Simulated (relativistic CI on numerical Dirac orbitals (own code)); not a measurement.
## Energy levels of Bh68+

Computed by Dirac-Coulomb-Breit CI, separate exchange-only KLI orbitals for each configuration, a model potential for QED, unscaled Slater integrals (own radial code, finite nucleus).

CI space (outside the closed core [Ar] 3d10): 4s²4p⁶4d³, 4s²4p⁶4d²4f, 4s²4p⁵4d⁴, 4s4p⁶4d⁴, 4s4p⁶4d³4f, 4s²4p⁶4d4f5s, 4s²4p⁶4d²5s, 4s²4p⁶4d²5p, 4s²4p⁶4d²5d, 4s²4p⁵4d³5s, 4s²4p⁶4d4f², 4s²4p⁶4f³, 4s4p⁶4d4f³, 4s²4p⁶4f²5s, 4s²4p⁶4f²5p, 4s²4p⁶4d5s², 4s²4p⁶4f5s², 4s4p⁶4d4f5s², 4s²4p⁶5s²5p. Double excitations out of closed p, d and f shells are left out; levels of such configurations are missing from the list, as are those of other unlisted configurations, and high levels can miss mixing partners. These lack a partner that the ground configuration has and come out too high: 4s²4p⁶4d²5d, 4s²4p⁵4d³5s.

The lowest level is 4s²4p⁶4d³ ²D3/2, with 43 % of that term; Hund's rules for 4s²4p⁶4d³ give ⁴F with J = 3/2, of which the calculation keeps J, while another term leads.

| No. | Configuration | Term | J | E (eV) | % | Next component (%) | Landé g | Lifetime (s) |
| --- | --- | --- | --- | --- | --- | --- | --- | --- |
| 1 | 4s²4p⁶4d³ | ²D | 3/2 | 0.000 | 43 | 37 ⁴F | 0.762 |  |
| 2 | 4s²4p⁶4d³ | ⁴F | 5/2 | 121.253 | 77 | 20 ²D | 1.060 | 5.14e-08 |
| 3 | 4s²4p⁶4d³ | ⁴P | 3/2 | 124.761 | 38 | 35 ⁴F | 1.145 | 6.66e-08 |
| 4 | 4s²4p⁶4d³ | ²H | 9/2 | 128.456 | 50 | 40 ²G | 1.018 |  |
| 5 | 4s²4p⁶4d³ | ⁴P | 1/2 | 128.575 | 55 | 45 ²P | 1.759 | 1.80e-07 |
| 6 | 4s²4p⁶4d³ | ²G | 7/2 | 128.822 | 51 | 25 ²F | 1.025 | 2.61e-05 |
| 7 | 4s²4p⁶4d³ | ²D | 5/2 | 145.270 | 53 | 25 ²F | 1.191 | 8.83e-07 |
| 8 | 4s²4p⁶4d³ | ⁴F | 7/2 | 248.239 | 74 | 24 ²G | 1.140 | 3.13e-08 |
| 9 | 4s²4p⁶4d³ | ⁴F | 9/2 | 252.167 | 47 | 39 ²H | 1.124 | 5.26e-08 |
| 10 | 4s²4p⁶4d³ | ⁴P | 3/2 | 254.594 | 40 | 36 ²D | 1.084 | 2.94e-08 |
| 11 | 4s²4p⁶4d³ | ²P | 1/2 | 256.767 | 55 | 45 ⁴P | 1.556 | 4.28e-08 |
| 12 | 4s²4p⁶4d³ | ⁴P | 5/2 | 256.854 | 49 | 30 ²D | 1.338 | 4.90e-08 |
| 13 | 4s²4p⁶4d³ | ²H | 11/2 | 258.692 | 100 |  | 1.079 | 1.41e-07 |
| 14 | 4s²4p⁶4d³ | ²F | 7/2 | 263.966 | 72 | 25 ²G | 1.069 | 1.12e-07 |
| 15 | 4s²4p⁶4d³ | ²F | 5/2 | 264.330 | 47 | 40 ²D | 1.063 | 8.45e-08 |
| 16 | 4s²4p⁶4d³ | ²D | 3/2 | 277.788 | 86 | 11 ²P | 0.841 | 7.06e-08 |
| 17 | 4s²4p⁵4d⁴ | ²P° | 3/2 | 292.214 | 20 | 19 ⁴D° | 1.373 | 2.47e-11 |
| 18 | 4s²4p⁶4d³ | ²G | 9/2 | 379.118 | 46 | 44 ⁴F | 1.177 | 2.83e-08 |
| 19 | 4s²4p⁶4d³ | ²P | 3/2 | 387.543 | 46 | 35 ²D | 1.174 | 2.76e-08 |
| 20 | 4s²4p⁶4d³ | ²D | 5/2 | 394.007 | 56 | 20 ²F | 1.177 | 2.57e-08 |
| 21 | 4s²4p⁵4d⁴ | ⁴D° | 5/2 | 407.448 | 29 | 21 ⁶D° | 1.449 | 2.75e-11 |
| 22 | 4s²4p⁵4d⁴ | ⁴P° | 1/2 | 413.662 | 27 | 25 ²P° | 1.675 | 1.62e-11 |
| 23 | 4s²4p⁵4d⁴ | ²D° | 3/2 | 414.576 | 26 | 22 ⁴F° | 1.292 | 3.17e-11 |
| 24 | 4s²4p⁵4d⁴ | ²F° | 7/2 | 414.753 | 25 | 23 ⁴D° | 1.197 | 3.21e-11 |
| 25 | 4s²4p⁵4d⁴ | ⁴F° | 9/2 | 414.979 | 26 | 22 ²G° | 1.170 | 3.35e-11 |
| 26 | 4s²4p⁵4d⁴ | ²H° | 11/2 | 418.482 | 31 | 29 ⁴G° | 1.129 | 6.93e-11 |
| 27 | 4s²4p⁵4d⁴ | ²F° | 7/2 | 420.567 | 21 | 21 ²G° | 1.101 | 1.99e-11 |
| 28 | 4s²4p⁵4d⁴ | ²F° | 5/2 | 423.934 | 24 | 22 ²D° | 1.034 | 1.92e-11 |
| 29 | 4s²4p⁵4d⁴ | ⁴D° | 3/2 | 428.026 | 21 | 17 ⁴P° | 1.361 | 1.81e-11 |
| 30 | 4s²4p⁵4d⁴ | ⁴D° | 5/2 | 429.425 | 22 | 18 ²D° | 1.198 | 1.22e-11 |
| 31 | 4s²4p⁵4d⁴ | ²G° | 9/2 | 431.686 | 33 | 20 ⁴F° | 1.107 | 5.93e-11 |
| 32 | 4s²4p⁵4d⁴ | ²F° | 7/2 | 434.201 | 25 | 23 ⁴F° | 1.127 | 3.57e-11 |
| 33 | 4s²4p⁵4d⁴ | ²F° | 5/2 | 434.465 | 26 | 18 ⁴G° | 0.897 | 1.91e-12 |
| 34 | 4s²4p⁵4d⁴ | ²D° | 3/2 | 440.310 | 26 | 20 ⁴F° | 0.827 | 1.17e-12 |
| 35 | 4s²4p⁵4d⁴ | ⁴D° | 1/2 | 441.267 | 24 | 22 ²P° | 0.743 | 8.24e-13 |
| 36 | 4s²4p⁶4d²4f | ⁴H° | 7/2 | 454.843 | 44 | 40 ²G° | 0.815 | 1.05e-10 |
| 37 | 4s²4p⁶4d²4f | ⁴I° | 9/2 | 456.030 | 56 | 34 ²H° | 0.813 | 8.89e-11 |
| 38 | 4s²4p⁶4d²4f | ²P° | 1/2 | 477.011 | 29 | 17 4s²4p⁵4d⁴ ⁴D° | 0.730 | 2.35e-13 |
| 39 | 4s²4p⁶4d²4f | ²F° | 5/2 | 478.634 | 42 | 29 ⁴G° | 0.844 | 8.75e-11 |
| 40 | 4s²4p⁶4d²4f | ²F° | 7/2 | 503.394 | 25 | 18 ⁴G° | 1.080 | 3.06e-12 |
| 41 | 4s²4p⁶4d²4f | ⁴F° | 5/2 | 506.258 | 22 | 19 ⁴D° | 1.117 | 1.10e-12 |
| 42 | 4s²4p⁶4d²4f | ²D° | 3/2 | 506.413 | 22 | 21 ⁴F° | 0.936 | 1.62e-13 |
| 43 | 4s²4p⁶4d²4f | ⁴I° | 11/2 | 507.167 | 28 | 25 ²H° | 1.015 | 3.81e-12 |
| 44 | 4s²4p⁶4d²4f | ⁴H° | 9/2 | 507.926 | 29 | 25 ²G° | 1.037 | 3.75e-12 |
| 45 | 4s²4p⁶4d²4f | ²P° | 3/2 | 509.341 | 26 | 19 ⁴P° | 1.335 | 3.05e-13 |
| 46 | 4s²4p⁶4d²4f | ²F° | 5/2 | 513.116 | 28 | 21 ⁴G° | 0.887 | 9.85e-14 |
| 47 | 4s²4p⁶4d²4f | ²F° | 7/2 | 524.934 | 29 | 18 ⁴F° | 1.157 | 4.38e-12 |
| 48 | 4s²4p⁵4d⁴ | ⁶D° | 7/2 | 530.908 | 25 | 23 ⁴D° | 1.374 | 1.20e-11 |
| 49 | 4s²4p⁵4d⁴ | ⁶D° | 9/2 | 531.321 | 26 | 15 ⁴H° | 1.243 | 4.62e-11 |
| 50 | 4s²4p⁵4d⁴ | ⁴P° | 1/2 | 535.034 | 33 | 27 ⁴D° | 1.586 | 4.46e-11 |
| 51 | 4s²4p⁵4d⁴ | ⁴G° | 11/2 | 536.350 | 35 | 23 ⁴H° | 1.188 | 4.13e-11 |
| 52 | 4s²4p⁵4d⁴ | ⁴F° | 3/2 | 536.730 | 27 | 23 ²P° | 1.288 | 9.15e-12 |
| 53 | 4s²4p⁵4d⁴ | ⁶P° | 5/2 | 537.864 | 24 | 22 ⁴F° | 1.357 | 3.62e-11 |
| 54 | 4s²4p⁵4d⁴ | ⁴I° | 13/2 | 539.924 | 45 | 43 ⁴H° | 1.143 | 5.18e-11 |
| 55 | 4s²4p⁵4d⁴ | ⁴F° | 7/2 | 540.719 | 22 | 22 ²G° | 1.059 | 1.11e-11 |
| 56 | 4s²4p⁵4d⁴ | ⁴G° | 11/2 | 541.993 | 30 | 27 ²I° | 1.147 | 8.08e-11 |
| 57 | 4s²4p⁵4d⁴ | ²K° | 15/2 | 542.930 | 56 | 44 ⁴I° | 1.113 | 8.73e-05 |
| 58 | 4s²4p⁵4d⁴ | ²G° | 9/2 | 543.094 | 31 | 19 ⁴H° | 1.151 | 2.89e-11 |
| 59 | 4s²4p⁵4d⁴ | ⁴F° | 7/2 | 543.478 | 27 | 17 ⁴G° | 1.229 | 9.19e-12 |
| 60 | 4s²4p⁵4d⁴ | ⁴F° | 5/2 | 544.199 | 22 | 20 ²D° | 1.086 | 3.20e-11 |
| 61 | 4s²4p⁵4d⁴ | ⁴P° | 3/2 | 546.139 | 25 | 18 ⁴D° | 1.435 | 7.03e-12 |
| 62 | 4s²4p⁵4d⁴ | ²H° | 9/2 | 546.292 | 40 | 21 ⁴G° | 1.071 | 1.06e-11 |
| 63 | 4s²4p⁵4d⁴ | ⁴D° | 5/2 | 546.903 | 25 | 22 ²F° | 1.204 | 5.24e-12 |
| 64 | 4s²4p⁵4d⁴ | ⁴D° | 7/2 | 549.804 | 27 | 18 ⁴G° | 1.136 | 2.96e-12 |
| 65 | 4s²4p⁵4d⁴ | ²I° | 13/2 | 550.273 | 57 | 27 ⁴H° | 1.086 | 8.04e-11 |
| 66 | 4s²4p⁵4d⁴ | ²F° | 5/2 | 550.750 | 27 | 19 ⁴G° | 1.039 | 2.47e-12 |
| 67 | 4s²4p⁵4d⁴ | ⁴G° | 9/2 | 550.934 | 32 | 32 ²G° | 1.115 | 3.98e-12 |
| 68 | 4s²4p⁵4d⁴ | ²H° | 11/2 | 551.182 | 49 | 24 ⁴H° | 1.077 | 3.40e-12 |
| 69 | 4s²4p⁵4d⁴ | ²D° | 3/2 | 553.814 | 42 | 33 ⁴F° | 0.817 | 5.55e-12 |
| 70 | 4s²4p⁵4d⁴ | ⁴G° | 7/2 | 555.850 | 28 | 17 ²F° | 1.089 | 1.87e-12 |

Energies count from the lowest computed level; ° marks odd parity; lifetimes are radiative, by E1, M1, E2, M2, E3 decay to levels of this space only; some are left blank where a channel outside the calculation adds to the decay or the decay crosses a small, uncertain gap.

The mean weight of the leading LS term, summed over parents, in these 70 levels is 38 %, and that of the leading jj configuration (from the same eigenvectors) 93 %, so jj coupling describes them better and the LS labels are nominal.

At this charge energies of transitions that change n are usually good to better than 1 %, and those within a shell (Δn = 0) to a few per cent.

LS names give the leading component of a level, which can be under half, so a name can repeat, a term be missing and a line seem to break the LS rules.

Timing: the run behind this took 1.2 s of wall time on one thread of Intel Xeon 6975P-C (Granite Rapids). The host was shared with other jobs, which can slow a run.
